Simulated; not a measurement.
C3H10AlN can be A, `NCC[CH2][AlH2]`, or B, `C[CH](C)[AlH][NH2]`.

Calculated with an electronic-structure code (gas phase, PBE0-D4/def2-TZVP geometries, no zero-point term in ΔE). CBS: MP2 limit from def2 TZ/QZ plus the TZ coupled-cluster correction, frozen cores. Functionals use def2-TZVPP. B3LYP here is the variant with VWN-RPA as its local correlation; programs differ in this. One conformer a species, not always the lowest.

Q: Which is lower in electronic energy at CCSD(T)/CBS, and by how much? (Estimate.)

A: the program gave: B, by 166.6 kJ/mol.

Q: Give E(B) − E(A) in kJ/mol with HF/def2-TZVPP, CCSD(T)/def2-TZVPP, B3LYP-D4, PBE-D4, r2SCAN-D4, ωB97M-V, B3LYP. (Estimate.)

A: Computed: HF/def2-TZVPP -163.8, CCSD(T)/def2-TZVPP -164.6, B3LYP-D4 -165.4, PBE-D4 -154.7, r2SCAN-D4 -163.7, ωB97M-V -162.0, B3LYP -166.6. None reverses the order clearly.

Largest T1 diagnostic: 0.010.

Wall times of runs on species here: CCSD(T)/def2-TZVPP single point (2 runs), 15 s to 18 min each. They ran on 2 to 4 threads of AMD EPYC 7R13 or Arm Neoverse V1, plus one NVIDIA H100 GPU for one of the runs. Shared hosts and GPUs; development build.
